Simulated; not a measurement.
Reactions of FH5SSi2 (`F[SiH2][SiH2]S`).

Isolated molecules relaxed with PBE0-D4/def2-TZVP; ΔE leaves out vibrations. CCSD(T)/CBS adds triple-zeta CCSD(T) − MP2 to the extrapolated MP2 energy (def2 sets, frozen cores). This one scheme is used for every species. Double bonds are as drawn, so ΔE can hold a change between cis and trans. DFT in def2-TZVPP. def2 core potentials past Kr. For Ge, Te outer-core shells are correlated without core-valence functions, which leaves a few kJ/mol of doubt a bond. Scalar relativity is left out up to krypton. Each species was taken in one conformer, which may not be the lowest.

```
                                                                             reaction  PBE0-D4 (kcal/mol)  PBE-D4 (kcal/mol)
              `F[SiH2][SiH2]S` + `C=C([SiH3])SC` → `CS[SiH2][SiH2]S` + `C=C(F)[SiH3]`                22.1               20.9
        `F[SiH2][SiH2]S` + `O[SiH2][S][GeH3]` → `O[SiH2][SiH2][SiH2]F` + `S[S][GeH3]`                38.1               35.7
            `F[SiH2][SiH2]S` + `[GeH3][CH2][TeH]` → `S[SiH2][SiH2][GeH3]` + `FC[TeH]`                37.3               34.7
            `F[SiH2][SiH2]S` + `O[SiH2][GeH3]` → `[SiH3][SiH2]S` + `O[SiH2][GeH2][F]`                15.3               14.1
                  `F[SiH2][SiH2]S` + `CCC(C)(C)CC` → `CC[SiH2][SiH2]F` + `CCC(C)(C)S`                16.0               15.1
`F[SiH2][SiH2]S` + `O[SiH](O)/C=C/[SiH3]` → `O[SiH](O)/C=C\[SiH2]F` + `[SiH3][SiH2]S`                -5.2               -5.0
                                      `F[SiH2][SiH2]S` + CH₄ → `C[SiH2][SiH2]S` + H–F                27.9               27.8
                                    `F[SiH2][SiH2]S` + `BF` → `FB[SiH2]S` + `F[SiH3]`                 5.6                5.4
                `F[SiH2][SiH2]S` + `F[Si](F)(S)S` → `F[SiH2][SiH](F)S` + `F[SiH](S)S`                 3.9                3.2
                 `F[SiH2][SiH2]S` + `Cc1ccc[nH]1` → `C[SiH](F)[SiH2]S` + `c1cc[nH]c1`                -8.7               -8.7
```

**Question.** Give the CCSD(T)/CBS values in the same order. (An estimate is asked.)

**Answer.** Computed: 26.0, 40.5, 43.6, 16.9, 16.3, -5.0, 29.5, 4.8, 3.7, -9.0 kcal/mol.

Largest T1 diagnostic: 0.014, for `FB[SiH2]S`.

Wall times of runs on species here (2 to 23 atoms): PBE-D4/def2-TZVPP single point (30 runs), 0.2 to 63 s each on 2 to 4 threads, plus one NVIDIA H100 GPU for 4 of the runs; PBE0-D4/def2-TZVPP single point (30 runs), 0.15 to 29 s each on 2 to 4 threads, plus one NVIDIA H100 GPU for 4 of the runs; CCSD(T)/def2-TZVPP single point (30 runs), 0.25 s to 15 min each on 2 to 4 threads, plus one NVIDIA H100 GPU for 4 of the runs; PBE0-D4/def2-TZVP vibrational analysis (17 runs), 1.2 s to 3.4 min each on 2 to 4 threads. They ran on various AMD EPYC, Arm Neoverse and Intel Xeon processors (where recorded). Some hosts and some GPUs were shared with other jobs. The program was a development build.
